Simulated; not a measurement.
Input (SVWN5/def2-TZVP):

Input:
```yaml
crystal:
  periodic: [false, false, false]
  atoms:
    - {symbol: Cd, position_ang: [-0.00000000, -0.00000000, -1.34399523]}
    - {symbol: Te, position_ang: [0.00000000, 0.00000000, 1.24061099]}
basis:
  gaussian:
    orbitals: def2-TZVP
hamiltonian:
  xc: {name: SVWN5}
relax: {f_tol: 0.003, max_steps: 100}
```

End of the output:

```
mean field -11840.43080046 eV, -435.1278061846 hartree, gradient 5.6e-6 eV, S^2 0.000000; 0 other end points of the search recorded, 0 dependent functions left out
the calculation of the forces begins
reference -11840.43082753 eV, -435.1278071796 hartree; 22, 22 occupied and 68, 68 virtual orbitals, 755 factors
relax step   4: F+E_penalty+E_count = -11840.43080046 eV  Δ(F+E_penalty+E_count) = -1.226e-4 eV  max|allowed force component| = 7.162e-4 eV/Å  Δτ_max = 0.0024 Å  (35 SCF iters, accepted)
integrals: 0.02 GiB planned
755 factors; their error is unknown
mean field: 0.20 GiB planned
mean field evaluation 96: about -11840.4308 eV, gradient 9.6e-4 eV
mean field -11840.43080046 eV, -435.1278061846 hartree, gradient 5.6e-6 eV, S^2 0.000000; 5 other end points of the search recorded, 0 dependent functions left out
the calculation of the forces begins
reference -11840.43082753 eV, -435.1278071796 hartree; 22, 22 occupied and 68, 68 virtual orbitals, 755 factors
Total energy: -11840.43082753 eV, -435.1278071796 hartree
Atom 0 at    -0.000000     0.000000    -1.301746 Å, force     0.000000    -0.000000    -0.000716 eV/Å
Atom 1 at     0.000000    -0.000000     1.198362 Å, force    -0.000000     0.000000     0.000716 eV/Å
Dipole moment:     0.000000    -0.000000    -0.881808 e Å
```
